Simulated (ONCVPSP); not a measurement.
## Fr: ONCV pseudisation with PBE, scalar-relativistic reference atom.

- Element: francium (Fr)
- Generator: ONCVPSP 4.0.1
- Type: optimised norm-conserving Vanderbilt (ONCV)
- Functional: PBE
- Relativity: scalar-relativistic
- Frozen core: [Xe] 4f14 5d10
- Valence charge: 9
- Reference configuration: 6s2 6p6 7s1
- Partial waves: 6s+7s: rc 2.96 bohr, ncon 4, nbas 7, qcut 4.6 1/bohr, 3 projectors, debl 0.8 Ha; 6p: rc 3.50 bohr, ncon 4, nbas 7, qcut 3.8 1/bohr, 1 projector; d scattering state at 0.07 Ha: rc 2.88 bohr, ncon 4, nbas 7, qcut 3.3 1/bohr, 2 projectors, debl 2.6 Ha; f scattering state at 0.19 Ha: rc 3.64 bohr, ncon 3, nbas 6, qcut 3.3 1/bohr, 2 projectors, debl 3.3 Ha
- Local potential: polynomial inside 2.04 bohr (lpopt 5, dvloc0 6 Ha)
- Core correction: none

All-electron outer shells of the reference configuration (PBE, scalar-relativistic, ld1.x):

| shell | level (eV) | outermost node (bohr) | outermost maximum (bohr) |
| --- | --- | --- | --- |
| 6s | -28.45 | 0.88 | 1.58 |
| 6p | -12.21 | 1.01 | 1.93 |
| 7s | -2.17 | 2.12 | 4.58 |

Task: Estimate the cutoffs (Ha) at which the residual kinetic energy of the hardest occupied pseudo-wave falls to 1 and 0.1 mHa per electron.

Result: 6.2 Ha and 7.7 Ha.

Task: What does a ghost test show?

Result: Ghosts flagged at negative energy: d at -2783.4 eV; no localised positive-energy state flagged. A true bound ghost makes a file unfit for plane-wave use.

Task: Which valence shell sets the plane-wave cutoff?

Result: 6s: 6 Ha for 1 mHa per electron, against 5 Ha for 7s.

Task: Tests: 6s2 6p6 7s0; 6s2 6p6 7s0.5; 6s2 6p6 7s0 7p1; 6s2 6p5 7s1. Which has the largest error in its energy relative to the reference configuration, and how large is it?

Result: 6s2 6p5 7s1, with -27 meV (all-electron minus pseudo) on +16.28 eV.

The ONCVPSP run behind this took 4.7 s of wall time on one thread (processor not recorded).
